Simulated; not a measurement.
Kr2+, 34 electrons, occupied as [Ar] 3d10 4s2 4p4. Method: non-relativistic Kohn-Sham, PBEsol, spin-polarised, spherical densities, point nucleus; open shells are filled with parallel spins first; computed with a radial shooting solver on a logarithmic mesh with Libxc functionals.

Normalised radial functions P(r) = r R(r), r in bohr:

```
   r/bohr * 3d up, o 4d up, + 5s up (the largest magnitude, 1.34, reaches the edge; | marks zero, & curves that meet)
 0.002482                             &
 0.003823                             &+
 0.005889                             &+
 0.009071                             &+
  0.01386                             &+
  0.02135                             &+
  0.03289                             &+
  0.05065                             &*
  0.07802                            +|o *
   0.1202                           + | o     *
   0.1851                            +|  o           *
   0.2852                             | +  o                  *
   0.4392                             |   +o                     *
   0.6766                            +|o                   *
    1.042                       &     |         *
    1.592                 o        +  |  *
    2.453                o            *       +
    3.778                     o       *           +
     5.82                           o *     +
    8.965                             &+
```

3d up: eigenvalue -108.74 eV, 0 radial nodes, <r> = 0.554 bohr, 90 % of the charge inside 0.906 bohr. 4d up (empty): eigenvalue -12.833 eV, 1 radial node at r = 0.732 bohr, <r> = 2.62 bohr, 90 % of the charge inside 4.06 bohr. 5s up (empty): eigenvalue -12.482 eV, 4 radial nodes at r = 0.0550, 0.221, 0.639, 1.81 bohr, <r> = 3.79 bohr, 90 % of the charge inside 5.42 bohr.

Time and hardware: the calculation behind this took 0.23 s on one thread (processor not recorded).
